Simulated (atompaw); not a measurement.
Plane-wave convergence, PAW (atompaw) potential for nitrogen (N)

```json
{"Element": "nitrogen (N)", "Generator": "atompaw 4.2.0.5", "Type": "PAW", "Functional": "PBEsol", "Relativity": "scalar-relativistic", "Frozen core": "[He]", "Valence charge": "5", "Reference configuration": "2s2 2p3", "Partial waves": "2s (bound): rc 2.15 bohr; 2s channel at -0.95 Ry: rc 2.15 bohr; 2p (bound): rc 2.15 bohr; 2p channel at 0.4 Ry: rc 2.15 bohr; 3d channel at -0.1 Ry: rc 2.15 bohr; 3d channel at 2.3 Ry: rc 2.05 bohr", "Local potential": "bessel scheme, radius 2.00 bohr", "Core correction": "smooth core density matched at 1.20 bohr", "Augmentation charge": "besselshape compensation charge, radius 1.65 bohr; PAW radius 2.15 bohr; waves and projectors: custom polynom gramschmidtortho"}
```

The pseudo-atom Hamiltonian at the reference potential is diagonalised in spherical Bessel functions j_l(qr) that vanish at 20 bohr, with q² up to the cutoff. All-electron valence levels (Ry): 2s -1.3565, 2p -0.5172.

How do the lowest levels (Ry) of each channel move with the cutoff, and are there ghosts?

```json
{"cutoff (Ry)": "8", "s #1": "-1.3519", "p #1": "-0.4383", "d #1": "0.0768", "d #2": "0.1817", "f #1": "0.1191", "f #2": "0.2585", "Σ f·Δε (mRy)": "245.7"}
{"cutoff (Ry)": "10", "s #1": "-1.3557", "p #1": "-0.4904", "d #1": "0.0768", "d #2": "0.1816", "f #1": "0.1191", "f #2": "0.2585", "Σ f·Δε (mRy)": "81.9"}
{"cutoff (Ry)": "12", "s #1": "-1.3563", "p #1": "-0.5102", "d #1": "0.0768", "d #2": "0.1816", "f #1": "0.1191", "f #2": "0.2585", "Σ f·Δε (mRy)": "21.3"}
{"cutoff (Ry)": "15", "s #1": "-1.3563", "p #1": "-0.5165", "d #1": "0.0768", "d #2": "0.1816", "f #1": "0.1191", "f #2": "0.2585", "Σ f·Δε (mRy)": "2.4"}
{"cutoff (Ry)": "21", "s #1": "-1.3564", "p #1": "-0.5168", "d #1": "0.0768", "d #2": "0.1816", "f #1": "0.1191", "f #2": "0.2585", "Σ f·Δε (mRy)": "1.3"}
{"cutoff (Ry)": "25", "s #1": "-1.3565", "p #1": "-0.5170", "d #1": "0.0768", "d #2": "0.1816", "f #1": "0.1191", "f #2": "0.2585", "Σ f·Δε (mRy)": "0.6"}
{"cutoff (Ry)": "30", "s #1": "-1.3565", "p #1": "-0.5171", "d #1": "0.0768", "d #2": "0.1816", "f #1": "0.1191", "f #2": "0.2585", "Σ f·Δε (mRy)": "0.1"}
{"cutoff (Ry)": "35", "s #1": "-1.3565", "p #1": "-0.5171", "d #1": "0.0768", "d #2": "0.1816", "f #1": "0.1191", "f #2": "0.2585", "Σ f·Δε (mRy)": "0.1"}
{"cutoff (Ry)": "400", "s #1": "-1.3565", "p #1": "-0.5171", "d #1": "0.0768", "d #2": "0.1816", "f #1": "0.1191", "f #2": "0.2585", "Σ f·Δε (mRy)": "0.0"}
```

Result: no extra level below or beside the all-electron valence levels (s, p, d, f tested); 10 mRy is reached at 15 Ry and 1 mRy at 25 Ry.

Cost: the atompaw run behind this needed 1.3 s of wall time on one thread (processor not recorded).
